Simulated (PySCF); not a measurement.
Compound: C5H7O2P.
Cartesian coordinates in Å at the PBE0-D3(BJ)/def2-SVP level; atoms count from 1:
```
atom  x, y, z in Å
C1    -2.468   -1.389    0.558
C2    -1.791   -0.268    0.301
P3    -0.492    0.244    1.423
O4    -0.342   -0.592    2.643
O5    -0.859    1.800    1.726
C6     0.954    0.358    0.424
C7     1.968    0.360   -0.248
C8     3.178    0.362   -1.044
H9    -2.228   -1.988    1.442
H10   -3.274   -1.736   -0.096
H11   -2.002    0.358   -0.573
H12   -0.742    1.963    2.672
H13    2.979   -0.013   -2.060
H14    3.590    1.379   -1.129
H15    3.945   -0.282   -0.587
```

Computed with PySCF at CAM-B3LYP/def2-SVPD, non-relativistic, on one gas-phase PBE0-D3(BJ)/def2-SVP geometry that isn't relaxed in the solvent. The solvent is an IEF-PCM continuum (van der Waals radii × 1.2), and excitations are vertical TDDFT with non-equilibrium linear response and a frozen core. The model holds no explicit solvent molecules, cavitation or dispersion.

Gas-phase singlets (H = HOMO, L = LUMO):

| state | E (eV) | λ (nm) | f | leading configurations |
| --- | --- | --- | --- | --- |
| S1 | 5.744 | 216 | 0.001 | H→L 54%, H→L+4 13% |
| S2 | 6.044 | 205 | 0.016 | H-1→L 33%, H→L+1 28% |
| S3 | 6.102 | 203 | 0.000 | H-1→L+1 59%, H-3→L+1 8% |
| S4 | 6.319 | 196 | 0.002 | H-2→L 82%, H-3→L 8% |
| S5 | 6.841 | 181 | 0.094 | H-3→L 42%, H→L 18% |

Task: Give the list for acetone (ε = 20.49), n² = 1.85.

Result: 
```
state  E (eV)  λ (nm)      f  leading configurations  change by rank (eV)
   S1   5.827     213  0.001      H-1→L 46%, H→L 11%               +0.083
   S2   6.053     205  0.033    H→L 32%, H-1→L+1 26%               +0.009
   S3   6.098     203  0.000  H→L+1 47%, H-1→L+1 13%               -0.004
   S4   6.638     187  0.007               H-3→L 84%               +0.319
   S5   6.965     178  0.600      H→L 39%, H-2→L 38%               +0.124
```

Task: How do the frontier levels move from gas to acetone?

Result: 
```
orbital  gas (eV)  solvent (eV)  change (eV)
 LUMO+2      1.08          1.25        +0.17
 LUMO+1      0.95          0.89        -0.06
   LUMO      0.01          0.03        +0.02
   HOMO     -9.27         -9.38        -0.11
 HOMO-1     -9.43         -9.48        -0.05
 HOMO-2     -9.74        -10.13        -0.39
 HOMO-3    -10.05        -10.15        -0.10
```

The HOMO–LUMO gap goes from 9.28 to 9.41 eV. Rows go by rank; for HOMO-3, HOMO-2, HOMO-1, HOMO, LUMO+1 and LUMO+2 the atom shares or the degeneracy differ between the runs, so the row needn't follow one orbital.

The run took 58 s wall, 38 s CPU on one thread of an x86-64 server, shared host. This is the whole response run at CAM-B3LYP/def2-SVPD in acetone, SCF included.
